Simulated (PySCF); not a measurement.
Constitutional and geometric isomers with formula CH5BN2. All species are isolated molecules in the gas phase. One relaxed conformer stands for each flexible species; it need not be the lowest. Strings in code marks are SMILES. All members: neutral, multiplicity 1. Level: B3LYP-D3(BJ)/def2-TZVP (PySCF), beside PBE-D3(BJ)/def2-TZVP // B3LYP-D3(BJ)/def2-TZVP (PySCF) at the same geometries. B3LYP has the VWN-RPA correlation part, as in Gaussian.  Orbital energies are measured against the vacuum level.

```json
[
 {"species": "`[H]/N=C(\\B)N` (H–B–C–N torsion -122°, N–C–N–H torsion 7°)", "LUMO, PBE (eV)": "-2.91", "LUMO, B3LYP-D3(BJ) (eV)": "-2.19"},
 {"species": "`B=C(N)N` (N–C–N–H torsion -64°, N–C–N–H torsion -64°)", "LUMO, PBE (eV)": "-2.49", "LUMO, B3LYP-D3(BJ) (eV)": "-1.75"},
 {"species": "`[H]/N=C\\BN` (N–C–B–N torsion -180°, C–B–N–H torsion 0°)", "LUMO, PBE (eV)": "-2.31", "LUMO, B3LYP-D3(BJ) (eV)": "withheld"},
 {"species": "`[H]/N=C/NB` (H–B–N–C torsion 0°, B–N–C–N torsion 0°)", "LUMO, PBE (eV)": "-2.01", "LUMO, B3LYP-D3(BJ) (eV)": "-1.22"},
 {"species": "`C=NBN` (C–N–B–N torsion -91°, N–B–N–H torsion -173°)", "LUMO, PBE (eV)": "-1.64", "LUMO, B3LYP-D3(BJ) (eV)": "-0.79"}
]
```

Q: Fit y = a + b·x, y being the LUMO at the first level, to the 4 complete rows by least squares, with x = the PBE value in eV. Give a, b and the rms residual, and predict the withheld value.

A: Means of the 4 rows: x̄ = -2.2625, ȳ = -1.4875 eV. Σ(x − x̄)² = 0.92228 and Σ(x − x̄)(y − ȳ) = 1.0163, so b = 1.102 and a = ȳ − b·x̄ = 1.006 eV. The rms residual is 0.011 eV. At x = -2.31 the line gives -1.54 eV. The run for `[H]/N=C\BN` (N–C–B–N torsion -180°, C–B–N–H torsion 0°) gave -1.52 eV, so the line is off by 0.02 eV, within twice the rms residual.

Codes: PySCF.
